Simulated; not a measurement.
`[F][Zn][CH2]S` + `[CH2]1[SiH2][GeH2]1` → `[F][Zn][GeH]1[CH2][SiH2]1` + CH₃SH  (formal exchange of groups at a Zn–C bond)

Isolated molecules relaxed with PBE0-D4/def2-TZVP; ΔE leaves out vibrations. CCSD(T)/CBS is the MP2 limit (def2-TZVPP, def2-QZVPP) plus CCSD(T) − MP2 in def2-TZVPP, frozen cores. This one scheme is used for every species. DFT in def2-TZVPP. B3LYP here is the variant with VWN-RPA as its local correlation; programs differ in this. For Ge outer-core shells are correlated without core-valence functions, which leaves a few kJ/mol of doubt a bond. Scalar relativity is left out up to krypton. Each species was taken in one conformer, which may not be the lowest.

(1) Is it downhill or uphill in electronic energy at CCSD(T)/CBS, and by how much? (An estimate is asked.)

(2) What do these levels give: B3LYP-D4, ωB97X-V, BLYP, B3LYP, CCSD/def2-SVP, HF/def2-QZVPP? (An estimate is asked.)

Largest T1 diagnostic among the species: 0.016.

Results:

(1) Computed: Downhill: ΔE = -0.97 eV.

(2) The calculation gave: B3LYP-D4 -0.98, ωB97X-V -0.91, BLYP -0.96, B3LYP -0.98, CCSD/def2-SVP -1.01, HF/def2-QZVPP -1.03 eV.

From r2SCAN to r2SCAN0 (25 % exact exchange), in def2-TZVPP and without D4, ΔE moves by −0.04 eV. At CCSD(T), def2-SVP lies −0.04 eV from the extrapolated value and def2-TZVPP +0.05 eV.

Wall times of runs on species here (6 to 10 atoms): CCSD(T)/def2-SVP single point (2 runs), 0.2 to 4.1 s each on 4 threads; PBE0-D4/def2-TZVP vibrational analysis (4 runs), 7.5 s to 2 min each on 2 to 4 threads, plus one NVIDIA H100 GPU for one of the runs. They ran on AMD EPYC 7R13 or Intel Xeon 6975P-C (where recorded). Some hosts and some GPUs were shared, and the program was a development build.
